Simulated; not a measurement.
Species: Md IV. Configuration: [Rn] 5f12.

Calculated with a radial shooting solver on a logarithmic mesh with Libxc functionals: scalar-relativistic Kohn-Sham, MS2 meta-GGA, spin-polarised, spherical densities, finite nucleus; open shells are filled with parallel spins first (spin-orbit coupling, left out, can overturn this in heavy ions); meta-GGA in the generalised Kohn-Sham scheme; Fermi nuclear charge, rms radius 5.89 fm (estimated from 0.836 A^(1/3) + 0.57 fm).

Energy parts (hartree):
| part | energy |
|---|---|
| total | -35606.2082 |
| kinetic | 43753.2137 |
| electron-nucleus | -91771.1062 |
| Hartree | 12969.3132 |
| exchange-correlation | -557.6290 |

Orbitals (lengths in bohr, moments of r in powers of bohr; <r^-3> diverges for s and p1/2; r(max) is where P^2 peaks):
orbital  occ.  eigenvalue (hartree)       <r^4>  <r^-3>    r(max)
1s up       1             -5377.207   1.170e-07       -  0.006770
1s down     1             -5377.208   1.170e-07       -  0.006770
2s up       1             -1044.813  0.00001522       -   0.04152
2s down     1             -1044.813  0.00001522       -   0.04152
2p up       3             -835.7296  0.00001547   71450   0.03659
2p down     3             -835.7291  0.00001547   71450   0.03659
3s up       1             -272.4241   0.0005351       -    0.1184
3s down     1             -272.4159   0.0005351       -    0.1184
3p up       3             -215.5235   0.0006935   17990    0.1236
3p down     3             -215.5134   0.0006935   17990    0.1236
3d up       5             -173.1250   0.0005447    1815    0.1017
3d down     5             -173.1160   0.0005446    1815    0.1017
4s up       1             -73.95744     0.01031       -    0.2626
4s down     1             -73.95192     0.01031       -    0.2626
4p up       3             -55.42781     0.01511    4965    0.2852
4p down     3             -55.42314     0.01511    4965    0.2852
4d up       5             -39.22503     0.01857   465.5    0.2877
4d down     5             -39.21831     0.01855   465.4    0.2877
4f up       7             -22.98183     0.01867   107.6    0.2459
4f down     7             -22.97002     0.01865   107.6    0.2460
5s up       1             -17.88947      0.1669       -    0.5334
5s down     1             -17.85300      0.1665       -    0.5331
5p up       3             -11.96510      0.2842    1281    0.5983
5p down     3             -11.92020      0.2837    1284    0.5979
5d up       5              -6.39719      0.5410   101.7    0.6655
5d down     5              -6.34738      0.5413   101.9    0.6649
5f up       7              -1.33665       3.274   12.96    0.7996
5f down     5              -1.29108       3.436   12.85    0.7999
6s up       1              -3.37810       3.906       -     1.114
6s down     1              -3.34126       3.953       -     1.115
6p up       3              -1.99320       10.04   198.5     1.353
6p down     3              -1.96712       10.25   195.7     1.357
6d up       0              -0.86983       53.82   8.089     1.895
6d down     0              -0.85792       55.93   7.847     1.911
7s up       0              -0.90548       118.6       -     2.633
7s down     0              -0.89908       120.9       -     2.645

The highest occupied level is 5f down at -35.132 eV. Summed over all electrons, <r^2> = 47.57 bohr^2, which gives a Langevin (diamagnetic) susceptibility term of -37.7 x 10^-6 cm^3/mol. Spin moment in Bohr magnetons: 2.

The calculation behind this took 0.33 s of wall time on one thread (processor not recorded).
